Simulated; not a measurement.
ClGeH$_{5}$OSi, SMILES `Cl[SiH2][O][GeH3]`. Charge 0, multiplicity 1.

| atom | x (Å) | y (Å) | z (Å) |
| --- | --- | --- | --- |
| Cl1 | 1.6483 | -0.3190 | -1.9026 |
| Si2 | 0.5733 | -1.3555 | -0.4806 |
| O3 | 0.0461 | -0.3509 | 0.6701 |
| Ge4 | -0.6622 | 1.2881 | 0.6849 |
| H5 | -0.5505 | -1.9957 | -1.2030 |
| H6 | 1.4770 | -2.3532 | 0.1282 |
| H7 | -1.6978 | 1.3726 | -0.4469 |
| H8 | 0.4780 | 2.2932 | 0.4843 |
| H9 | -1.3121 | 1.4204 | 2.0656 |

(1) What are the harmonic wavenumbers in cm⁻¹ at PBE0-D4/def2-TZVP (finite differences of forces, unscaled)? (An estimate is asked.)

(2) Is this a minimum?

(3) Give the ideal-gas thermochemistry at 298.15 K and 1 bar (rigid rotor, harmonic oscillator; point group C1, symmetry number 1).

(4) And at 400, 500, 600, 800 and 1000 K?

(5) Rotational constants (cm⁻¹)?

## Answers

(1) The program gave: 32, 54, 81, 277, 495, 558, 624, 644, 657, 736, 844, 870, 873, 907, 970, 1060, 2165, 2182, 2192, 2241, 2266.

(2) Yes, all 21 modes are real.

(3) Zero-point energy 124.0 kJ/mol; H(298) − E = 144.8 kJ/mol; entropy 370.4 J/(mol·K), of which translation 171.9, rotation 118.1, vibration 80.3; G(298) − E = 34.4 kJ/mol. Modes under 100 cm⁻¹ are hindered rotations or soft bends, so the harmonic entropy is rough.

(4) 
```csv
T (K),H − E (kJ/mol),S (J/mol/K),G − E (kJ/mol)
400,156.3,403.4,-5.1
500,169.2,432.1,-46.9
600,183.4,458.0,-91.4
800,214.7,502.8,-187.6
1000,248.7,540.7,-292.1
```

(5) 0.1914, 0.03946, 0.03377.

Wall times of runs on this molecule (9 atoms): PBE0-D4/def2-TZVP relaxation, 5.7 min; PBE0-D4/def2-TZVP vibrational analysis, 7.6 min. They ran on 2 threads (processor not recorded). The program was a development build.
